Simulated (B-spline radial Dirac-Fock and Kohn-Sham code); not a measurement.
# Electron momentum distribution of Fm⁴⁸⁺: Compton profiles

System: the Fm⁴⁸⁺ ion, [Kr] 4d10 4f6.

Method: the impulse approximation on Dirac-Fock densities. Computed with a radial finite-basis atomic code. pz is in atomic units of momentum; subshell profiles are per electron, for a selection of subshells; open shells are spread over both j values by their weights.

```tsv
pz	J total	J 2p1/2	J 4p3/2	J 4f7/2
0	1.915	0.0111	0.0648	0.0363
0.6	1.911	0.0111	0.0648	0.0363
0.8	1.908	0.0111	0.0648	0.0363
1	1.905	0.0111	0.0648	0.0363
1.2	1.900	0.0111	0.0647	0.0363
1.4	1.894	0.0111	0.0646	0.0363
1.6	1.888	0.0111	0.0644	0.0363
1.8	1.880	0.0111	0.0642	0.0363
2	1.871	0.0111	0.0640	0.0363
2.5	1.846	0.0111	0.0628	0.0363
3	1.814	0.0111	0.0611	0.0363
4	1.730	0.0111	0.0551	0.0362
5	1.622	0.0111	0.0463	0.0360
7	1.352	0.0111	0.0260	0.0344
10	0.9440	0.0110	0.00839	0.0275
15	0.5300	0.0107	0.00575	0.0123
20	0.3291	0.0100	0.00317	0.00413
30	0.1434	0.00788	0.000475	0.000414
40	0.07103	0.00548	0.000409	4.97e-05
60	0.02382	0.00223	0.000166	1.46e-06
100	0.005939	0.000383	1.48e-05	< 1e-6
```

J(0) = 1.915. The 4d5/2 subshell gives the largest part, 15 %.

Mean momentum ⟨p⟩ by subshell (a.u.): 1s1/2 132, 2s1/2 46.8, 2p1/2 60.3, 2p3/2 45.6, 3s1/2 22.9, 3p1/2 27.2, 3p3/2 22.9, 3d3/2 27.5, 3d5/2 26.3, 4s1/2 13.0, 4p1/2 14.7, 4p3/2 13.1, 4d3/2 14.8, 4d5/2 14.3, 4f5/2 16.0, 4f7/2 15.8.
